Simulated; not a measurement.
Species: the carbon ion C4+. Configuration: 1s1 2p1 (not the ground configuration). Method: non-relativistic Kohn-Sham, r2SCAN, spin-polarised, spherical densities, point nucleus; open shells are filled with parallel spins first; meta-GGA in the generalised Kohn-Sham scheme; computed with a radial shooting solver on a logarithmic mesh with Libxc functionals.

Radial electron density D(r) = 4 pi r^2 rho(r):

r (bohr),D(r) (e/bohr)
0.01986,0.2664
0.02387,0.3667
0.02892,0.5067
0.03505,0.6912
0.04246,0.9283
0.05145,1.224
0.06234,1.576
0.07554,1.976
0.09153,2.397
0.1109,2.794
0.1344,3.106
0.1628,3.265
0.1957,3.221
0.2371,2.957
0.2873,2.515
0.3482,2.002
0.4218,1.549
0.5111,1.252
0.6193,1.115
0.7504,1.051
0.9093,0.9502
1.102,0.7544
1.324,0.5052
1.605,0.2620
1.944,0.1011
2.356,0.02735
2.854,0.004831
3.459,0.0005123

D(r) has 1 maximum, at r = 0.172 bohr.

Run time: the calculation behind this took 0.06 s of wall time on one thread (processor not recorded).
